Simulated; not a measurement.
All-electron atom: K IV in [Ne] 3s1 3p4 4f1 (not the ground configuration).

Method: scalar-relativistic Kohn-Sham, PBEsol, spin-polarised, spherical densities, finite nucleus; open shells are filled with parallel spins first; Fermi nuclear charge, rms radius 3.4349 fm; computed with a radial shooting solver on a logarithmic mesh with Libxc functionals.

Energy parts (hartree):
part                       energy
total                  -595.92980
kinetic                 599.54787
electron-nucleus      -1389.60520
Hartree                 225.09542
exchange-correlation    -30.96789

Orbitals (lengths in bohr, moments of r in powers of bohr; r(90%) holds 90 % of the orbital's charge):
| orbital | occ. | eigenvalue (hartree) | <r> | <r^4> | r(90%) |
|---|---|---|---|---|---|
| 1s up | 1 | -131.4467 | 0.08112 | 0.0002020 | 0.145 |
| 1s down | 1 | -131.4090 | 0.08111 | 0.0002019 | 0.145 |
| 2s up | 1 | -15.06404 | 0.3873 | 0.05631 | 0.604 |
| 2s down | 1 | -15.02694 | 0.3869 | 0.05571 | 0.603 |
| 2p up | 3 | -12.39727 | 0.3497 | 0.04809 | 0.578 |
| 2p down | 3 | -12.35191 | 0.3493 | 0.04747 | 0.577 |
| 3s up | 1 | -3.10730 | 1.165 | 3.719 | 1.72 |
| 3s down | 0 | -2.90577 | 1.177 | 3.940 | 1.75 |
| 3p up | 3 | -2.44175 | 1.234 | 5.026 | 1.86 |
| 3p down | 1 | -2.24921 | 1.255 | 5.512 | 1.90 |
| 4f up | 1 | -0.44580 | 4.122 | 553.4 | 6.04 |

The highest occupied level is 4f up at -12.131 eV. The configuration is held as typed, so some empty levels lie below it. Summed over all electrons, <r^2> = 29.06 bohr^2, which gives a Langevin (diamagnetic) susceptibility term of -23 x 10^-6 cm^3/mol. Spin moment in Bohr magnetons: 4.

Cost: the calculation behind this needed 0.16 s of wall time on one thread (processor not recorded).
